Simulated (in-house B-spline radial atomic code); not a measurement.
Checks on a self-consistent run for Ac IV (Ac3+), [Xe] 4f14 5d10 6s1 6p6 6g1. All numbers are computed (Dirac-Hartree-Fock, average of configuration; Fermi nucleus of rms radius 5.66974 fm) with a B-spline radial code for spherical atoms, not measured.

```
orbital        q       ε (Eh)     <1/r>         <r²>  small-component weight
  1s1/2        2  -3952.41035   115.579  0.000287323                 0.11786
  2s1/2        2   -736.59485   29.0297   0.00425382                0.027618
  2p1/2        2   -708.48133     28.94   0.00295889                0.027707
  2p3/2        4   -588.90229   21.9193   0.00412511                0.023745
  3s1/2        2   -187.56477   10.6082    0.0274556               0.0094478
  3p1/2        2   -174.85425   10.5039    0.0248057               0.0093867
  3p3/2        4   -147.24900   8.66126    0.0309441               0.0082411
  3d3/2        4   -127.02317   8.54356    0.0233996               0.0080958
  3d5/2        6   -121.37463   8.15841    0.0250446               0.0077996
  4s1/2        2    -49.15216   4.52304     0.128513               0.0033522
  4p1/2        2    -43.45147   4.41251     0.128975               0.0032542
  4p3/2        4    -36.28805   3.80102     0.156272               0.0028463
  4d3/2        4    -27.10327   3.61032     0.157651               0.0026288
  4d5/2        6    -25.76458   3.47623     0.166661               0.0025201
  5s1/2        2    -12.00088   1.94837      0.57883              0.00099337
  5p1/2        2     -9.77162   1.84322     0.633736              0.00091358
  5p3/2        4     -8.16469   1.62702     0.764716              0.00078329
  4f5/2        6    -13.67906   3.18115     0.165475               0.0021569
  4f7/2        8    -13.34591   3.13077     0.170146               0.0021123
  5d3/2        4     -4.76511   1.40171      1.00247              0.00060506
  5d5/2        6     -4.52464   1.35291      1.06288              0.00057298
  6s1/2        1     -3.01815  0.829597      2.80403              0.00024308
  6p1/2        2     -2.22272  0.744811      3.41267              0.00020016
  6p3/2        4     -1.92515  0.660808      4.15792              0.00016347
  6g7/2  0.44444     -0.22404  0.114431      132.363               6.295e-06
  6g9/2  0.55556     -0.22413  0.114565      132.193              6.3104e-06
```

Electron-electron repulsion V_ee = 9137.9668 hartree.

(1) What total energy follows from the eigenvalues?

(2) Does the Dirac virial theorem hold?

(3) What diamagnetic shielding (Lamb formula) and susceptibility (Langevin formula) do the radii give?

Results:

(1) The eigenvalues count the repulsion twice, so E = Σqε - V_ee = -16620.759 - 9137.967 = -25758.726 hartree; the run printed -25758.726.

(2) For a point nucleus E = -2c²Σq·w, with w the small-component weight. Here Σq·w = 0.68534 and c = 137.0360, so the ratio E/(-2c²Σq·w) is 1.000731; the finite nucleus accounts for the departure from 1.

(3) σ = (α²/3)Σq<1/r> = 740.169/(3·137.036²) = 13138 ppm, and χ = -0.79199×10⁻⁶·Σq<r²> = -142.6×10⁻⁶ cm³/mol with Σq<r²> = 180.03 bohr². Both are non-relativistic formulas without the paramagnetism of open shells; for so heavy an element the full relativistic shielding is larger by tens of per cent and can be twice as large.

Time and hardware: the run behind this needed 2.1 s of wall time on one thread (processor not recorded).
